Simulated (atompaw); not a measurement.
# PBEsol PAW (atompaw) dataset for lead (Pb), scalar-relativistic all-electron reference.

atompaw 4.2.0.5 was run on this input:

```
Pb 82
GGA-PBESOL scalarrelativistic loggrid 2001 logderivrange -3 5 201
6 6 5 4 0 0
6 1 2
0 0 0
c
c
c
c
c
v
c
c
c
c
v
c
c
c
c
2
2.45 2.20 2.25 2.05
y
2.55
n
y
1.45
n
y
0.05
y
1.25
n
custom polynom gramschmidtortho sinc
3 0 troulliermartins
2.45
2.45
2.35
2.45
2.45
2.45
PWSCFOUT
UPFDX 0.0125d0 UPFXMIN -7.d0 UPFZMESH 82.d0
END
```

Command:

```bash
atompaw < Pb.input > Pb.log
```

The program printed (summary file):

```
[... start of the log left out ...]
   Valence                  :     -765.57806383676962

 PAW parameters:
       lmax =            2
         rc =    2.4567861989184907
        irc =         1495
   rc_shape =    2.2005587327613831
    rc_vloc =    2.2619946957977461
    rc_core =    2.0541699132602007
   Vloc: Norm-conserving Troullier-Martins with l= 3;e=   0.0000E+00
   Projector type: polynomial pseudization + Gram-Schmidt ortho.
   Sinc^2 compensation charge shape zeroed at   2.2006E+00

 Number of basis functions     6
 No.   n  nodes  l      Energy         Cp coeff         Occ
  1    6    5    0   -0.8890200E+00  0.1000000E+01  0.2000000E+01
  2  999    6    0    0.2550000E+01  0.3263952E-01  0.0000000E+00
  3    6    4    1   -0.2584657E+00  0.1000000E+01  0.2000000E+01
  4  999    5    1    0.1450000E+01  0.8431821E-02  0.0000000E+00
  5  999    3    2    0.5000000E-01  0.1000000E+01  0.0000000E+00
  6  999    4    2    0.1250000E+01  0.9426359E+00  0.0000000E+00

 Eigenvalues of overlap operator (in the basis of projectors):
    1       -4.05657736E-02
    2        3.70268069E-01
    3        2.29712118E+00
    4        9.30991938E+00
    5        2.44735858E+01
    6        2.85534108E+02

The overlap operator has at least one negative eigenvalue!
It might be not positive definite...
Program is stopping.
This probably means that your projectors are too similar
or that your PAW basis is incomplete.
Advice: try to change your input parameters (f.i. : reference energies).
```

The run stopped because the overlap operator built from these waves and projectors is not positive definite.

The run took about 13 s on one core of a shared host (Intel(R) Xeon(R) Platinum 8375C CPU @ 2.90GHz, 128 threads, 992 GiB, load 50).
